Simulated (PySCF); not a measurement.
## Polonium: highly charged ions in a basis for the neutral atom

Po¹⁶⁺ [Xe] 4f14, Po¹⁷⁺ [Kr] 4d10 4f14 5s2 5p5. All numbers are calculated (PySCF 2.14, scalar relativity through the core potential, in cc-pVTZ-PP with ECP60MDF). No spin-orbit coupling, so a gap to NIST mixes the basis error with missing relativistic terms.

Changed run: basis of the neutral atom used for a highly charged ion. This setting is unsound on purpose.

```json
{"species": "Po¹⁶⁺", "method": "UHF", "sound run (hartree)": "not run", "changed run (hartree)": "-154.59743", "converged": "yes"}
{"species": "Po¹⁶⁺", "method": "TPSS", "sound run (hartree)": "not run", "changed run (hartree)": "-155.04717", "converged": "yes"}
{"species": "Po¹⁶⁺", "method": "PBE", "sound run (hartree)": "not run", "changed run (hartree)": "-155.03013", "converged": "yes"}
{"species": "Po¹⁷⁺", "method": "UHF", "sound run (hartree)": "not run", "changed run (hartree)": "-139.37455", "converged": "yes"}
{"species": "Po¹⁷⁺", "method": "TPSS", "sound run (hartree)": "not run", "changed run (hartree)": "-139.78656", "converged": "yes"}
{"species": "Po¹⁷⁺", "method": "PBE", "sound run (hartree)": "not run", "changed run (hartree)": "-139.76648", "converged": "yes"}
```

Ionisation energy of Po¹⁶⁺:

| method | changed run (eV) | NIST (eV) |
| --- | --- | --- |
| UHF | 414.24 | 416 ± 21 |
| TPSS | 415.26 | 416 ± 21 |
| PBE | 415.34 | 416 ± 21 |

The contracted functions were made for the neutral atom and can be too rigid for a highly charged ion.

Cost: 16 of the runs behind this (PySCF) took 0.01 to 1.7 s of wall time each (median 0.41 s), on one thread of Arm Neoverse V1. The hosts were shared with other jobs, which can slow a run. Work shared with other runs, such as the integrals, isn't counted.
